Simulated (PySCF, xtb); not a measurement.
C₄H₅F, SMILES F[C@H]1C=CC1.

Harmonic wavenumbers (cm⁻¹) from GFN2-xTB in xtb at its own minimum, in rising order: 205, 376, 487, 727, 825, 847, 915, 961, 1009, 1021, 1033, 1094, 1153, 1170, 1199, 1252, 1294, 1442, 1653, 2929, 2999, 3017, 3129, 3151.

Question: What does PySCF 2.14.0 with PBE-D3(BJ)/def2-SVP give at its own minimum? (Estimate from the structure and the level; the computed values follow.)

Answer: 212, 378, 483, 664, 816, 854, 915, 927, 975, 982, 1032, 1097, 1138, 1171, 1183, 1281, 1322, 1396, 1599, 2963, 2980, 3046, 3115, 3149. Paired by order, the mean absolute difference is 20 cm⁻¹ and the zero-point energies are 48.4 and 48.1 kcal/mol.
